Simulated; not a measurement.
Pulling on the Se4–H5 bond in CdH2OSe (SMILES [OH][Cd][SeH]) (multiplicity 1 held, fragments rigid). Energies count from the point at 1.473 Å.
Geometry at that point (charge 0, multiplicity 1):
```xyz
5

Cd     0.43542    -0.58660    -0.10572
O      1.50138    -2.22921    -0.45382
H      2.37932    -2.19685    -0.05914
Se    -0.99188     1.39293     0.21517
H     -1.56693     0.82771     1.44812
```

Restricted levels (R-, RO-) in cc, def2 and unpolarised 6-31G sets keep to the state of the molecule at rest. Unrestricted levels (U-) break spin symmetry where that is lower. Active spaces are followed from a long bond inwards. Curves can end on different states.

Frozen-core correlation. Filled d and f shells under p-block atoms count as core.

Programs: an electronic-structure code with Gaussian orbitals. Values without a source in brackets are computed. In def2 rows elements past Kr take small-core potentials, without spin–orbit coupling.

| level | energy at R = 4.714 Å (kcal/mol) |
|---|---|
| R-HF/def2-SVP | 172.40 |
| U-MP2/def2-SVP | 77.85 |
| R-SCS-MP2/def2-SVP | 83.70 |
| U-SCS-MP2/def2-SVP | 78.58 |
| R-CCSD/def2-SVP | 90.34 |
| CASSCF(4,3)/def2-SVP | ? |
| FIC-NEVPT4(SD) on CASSCF(4,3)/def2-SVP | 78.77 |
| FIC-MRCISD on CASSCF(4,3)/def2-SVP | 77.71 |
| FIC-MRCISD+Q on CASSCF(4,3)/def2-SVP | 79.07 |

With the bond pulled this far, R-CCSD ends too high (90.34 kcal/mol, against 79.07 from FIC-MRCISD+Q): this is a failure of coupled cluster on a closed-shell reference, not the bond's true energy.

Question: Some entries are withheld; supply them.

Answer: 
- CASSCF(4,3)/def2-SVP, energy at R = 4.714 Å (kcal/mol): 71.03

Doubts at one or more of the structures used: a restricted determinant that unrestricted orbitals would lower (R-HF/def2-SVP, R-SCS-MP2/def2-SVP, R-CCSD/def2-SVP); a spin-contaminated determinant (U-MP2/def2-SVP, U-SCS-MP2/def2-SVP); other coupled-cluster roots lie near (R-CCSD/def2-SVP); active orbitals that take no part (CASSCF(4,3)/def2-SVP, FIC-NEVPT4(SD) on CASSCF(4,3)/def2-SVP, FIC-MRCISD on CASSCF(4,3)/def2-SVP, FIC-MRCISD+Q on CASSCF(4,3)/def2-SVP).
